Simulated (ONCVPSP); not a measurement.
# Logarithmic derivatives: Al, ONCV

ONCVPSP 4.0.1 input, shortened (lines: element, Z, core and valence counts, functional; n l f; lmax; l rc ep ncon nbas qcut; lloc lpopt rc5 dvloc0; l nproj debl; icmod fcfact rcfact), PBE, scalar-relativistic:

```
  Al 13.00    3    2        4      upf
    1    0    2.00
    2    0    2.00
    2    1    6.00
    3    0    2.00
    3    1    0.50
    2
    0    2.15    0.00    4    9    2.40
    1    2.10    0.00    3    6    3.20
    2    2.10    0.04    4    8    4.10
    2    5    2.10    0.00
    0    2    2.30
    1    1    1.70
    2    0    0.80
    3    5.25    1.40
```

The phase is arctan(r·R′/R) of the radial function R(r), unwrapped; energies in Ha, scanned from -2 to 5 Ha. A pole is an energy at which the radial function vanishes at the test radius. The pseudo phase is shifted by a multiple of π to meet the all-electron one at the reference energy, and phase errors are pseudo minus all-electron; the curves can meet again beyond the range given. Levels narrower than the energy grid can be missing from the lists of poles.

| channel | radius (bohr) | reference energy (Ha) | poles, all-electron | poles, pseudo | unbroken range about the reference energy with phases within 0.05 rad | phase error 1 Ha above the reference energy (rad) |
| --- | --- | --- | --- | --- | --- | --- |
| s | 2.18 | -0.41 | 0.86 | 0.86, 4.98 | below 2.8 | -0.000 |
| p | 2.13 | -0.21 | 1.42 | 1.25, 4.63 | below 1.5 | -0.017 |
| d | 2.13 | 0.04 | 1.64 | 1.80 | below 1.9 | +0.017 |

Phases in the s channel:

| E (Ha) | all-electron | pseudo |
| --- | --- | --- |
| -1.98 | 1.164 | 1.162 |
| -1.80 | 1.118 | 1.117 |
| -1.62 | 1.057 | 1.055 |
| -1.44 | 0.971 | 0.970 |
| -1.26 | 0.844 | 0.843 |
| -1.08 | 0.645 | 0.643 |
| -0.90 | 0.320 | 0.318 |
| -0.72 | -0.151 | -0.151 |
| -0.54 | -0.624 | -0.624 |
| -0.36 | -0.953 | -0.953 |
| -0.18 | -1.157 | -1.157 |
| 0.00 | -1.287 | -1.287 |
| 0.18 | -1.377 | -1.378 |
| 0.36 | -1.444 | -1.444 |
| 0.54 | -1.496 | -1.497 |
| 0.72 | -1.540 | -1.540 |
| 0.90 | -1.578 | -1.579 |
| 1.08 | -1.614 | -1.614 |
| 1.26 | -1.649 | -1.649 |
| 1.44 | -1.685 | -1.685 |
| 1.62 | -1.724 | -1.724 |
| 1.80 | -1.769 | -1.769 |
| 1.98 | -1.825 | -1.825 |
| 2.16 | -1.899 | -1.900 |
| 2.34 | -2.007 | -2.009 |
| 2.52 | -2.180 | -2.187 |
| 2.70 | -2.487 | -2.513 |
| 2.88 | -3.018 | -3.086 |
| 3.06 | -3.617 | -3.699 |
| 3.24 | -4.002 | -4.069 |
| 3.42 | -4.213 | -4.267 |
| 3.60 | -4.337 | -4.385 |
| 3.78 | -4.418 | -4.463 |
| 3.96 | -4.475 | -4.519 |
| 4.14 | -4.517 | -4.563 |
| 4.32 | -4.550 | -4.599 |
| 4.50 | -4.577 | -4.631 |
| 4.68 | -4.599 | -4.661 |
| 4.86 | -4.618 | -4.691 |

Time and hardware: the ONCVPSP run behind this took 2.3 s of wall time on one thread (processor not recorded).
